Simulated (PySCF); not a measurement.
## ³³S chemical shifts

[PySCF 2.14.0 with density-fitted response routines: geometry from GFN2-xTB; shieldings: GIAO PBE0/pcSseg-1; rapidly exchanging positions averaged; one computed conformer; non-relativistic; in vacuum]

Shieldings were converted by a linear fit to measured shifts: ³³S: δ = 158.28 − 0.937σ (rms 33.3 ppm, 20 shifts vs sulfate, solution or neat liquid). Occasional misses reach two or three times the rms, and more in compound classes unlike the fitted ones.

**Question.** Give the ³³S shifts of `Fc1cscp1`, `C[S@](=O)c1coc([SiH3])c1`.

**Answer.** 
```csv
compound,environment,δ (ppm)
Fc1cscp1,aromatic ring sulfur,-53
C[S@](=O)c1coc([SiH3])c1,sulfoxide sulfur,-23
```

**Question.** Order these by ³³S shift, lowest first.
A. C#C[C@@H]1C[C@@H](C(F)(F)F)S1
B. C[C@H](S)CC(F)F
C. Fc1cpcs1
D. O=C/C=C/[Si@H]1OCCS1

**Answer.** D (-455 ppm, sulfur bonded to C, Si, in a 5-membered ring), B (-354 ppm, thiol sulfur), A (-208 ppm, sulfide sulfur), C (-49 ppm, aromatic ring sulfur).

Time and hardware: 6 timed runs behind this (PBE0/pcSseg-1 NMR shielding; inputs of 8 to 17 atoms) took 9.7 s to 2 min of wall time each (median 42 s), on one thread of various AMD EPYC and Arm Neoverse processors (where recorded). Some hosts were shared with other jobs, which can slow a run.
